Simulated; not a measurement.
One composition, many first guesses: C3H9Si, drawn as [CH2][SiH](C)C. Multiplicity 2 throughout.

Atoms are numbered as in this geometry, which each start damages in one way:

```xyz
13

C     -0.1756     1.8865     0.3263
Si    -0.0901     0.2338    -0.4910
C     -1.4115    -0.9331     0.2517
C      1.6062    -0.5881    -0.1820
H     -0.4689     2.7800    -0.1957
H      0.0362     2.0323     1.3715
H     -0.3178     0.3711    -1.9388
H     -1.3474    -1.9248    -0.1858
H     -2.4120    -0.5535     0.0715
H     -1.2847    -1.0343     1.3259
H      2.3916    -0.0975    -0.7514
H      1.5917    -1.6349    -0.4691
H      1.8822    -0.5374     0.8670
```
Charge 0, spin multiplicity 2.

Calculation: PBE0/def2-TZVP, unrestricted as run.

```tsv
	start	first stationary point	final structure	point group	ΔE (kcal/mol)
A	bond C3-H10 stretched by 0.5 A	stopped within the force tolerance on the very flat CH2 rotation	same bonds; against E: another conformation, C–Si–C–H torsions 0/57/58/59° against 30/57/60°	C1	0.1
B	all coordinates scaled by 0.88	minimum	same bonds	Cs	0.0
C	every atom displaced at random, sigma 0.30 A	minimum	same bonds	Cs	0.0
D	every atom displaced at random, sigma 0.10 A	minimum	same bonds	Cs	0.0
E	bond C4-H12 stretched by 0.9 A	first-order saddle (nearly Cs; mode on H; against the end: another conformation, C–Si–C–H torsions 58/60° against 30/57/60°)	same bonds	Cs	0.0
F	positions of C1 and Si2 exchanged	minimum	CC(C)[SiH2]	C1	11.3
G	every atom displaced at random, sigma 0.40 A	minimum	same bonds	Cs	0.0
```

A symmetric start tends to keep its symmetry and may stop on a saddle point; such points were followed down their imaginary modes. ΔE is the electronic energy of the final structure above the lowest one found. Bonds are judged by distance (1.2 times the sum of covalent radii, 1.32 for bridging hydrogen, 1.5 where pieces are held stiffly; atoms across a flat four-ring of two O, N, S or halogen bridges, and doubly bridged s-block atoms, are not joined). An optimiser finds the nearest stationary point, so a lower structure may exist.
